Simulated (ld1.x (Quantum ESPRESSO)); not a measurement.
## Pa (Z = 91): RRKJ pseudisation with PBEsol, scalar-relativistic reference atom.

ld1.x (Quantum ESPRESSO) 7.5 input, shortened:

```
&input
   title='Pa', zed=91., rel=1, dft='PBESOL', iswitch=3,
   config='[Rn] 5f3 6d0 7s2 7p0'
 /
 &inputp
   pseudotype=2, tm=.false., rho0=0.01, lloc=2,
   nlcc=.false.
 /
4
7S  1  0   2.00   0.00  3.40  3.40  0.0
7P  2  1   0.00   0.00  4.20  4.20  0.0
5F  4  3   3.00   0.00  1.45  1.45  0.0
6D  3  2   0.00   0.00  3.10  3.10  0.0
 &test
   configts(1)='5f3 6d0 7s2 7p0'
 /
```

All-electron outer shells of the reference configuration (PBEsol, scalar-relativistic, ld1.x):

```tsv
shell	level (eV)	outermost node (bohr)	outermost maximum (bohr)
6s	-43.53	0.80	1.39
6p	-20.76	0.91	1.67
7s	-3.87	1.81	3.68
6d	-1.78	1.11	2.59
7p	-1.07	2.31	5.22
5f	-0.25	0.45	1.14
```

**Question.** Is a potential produced?

**Answer.** No. ld1.x (Quantum ESPRESSO) 7.5 stopped with "compute_chi: n is too large": the Bessel-function wave could not be built (negative determinant in compute_phi), and the routine for χ then failed on it.

Timing: the run behind this lasted 0.2 s of wall time on one thread (processor not recorded).
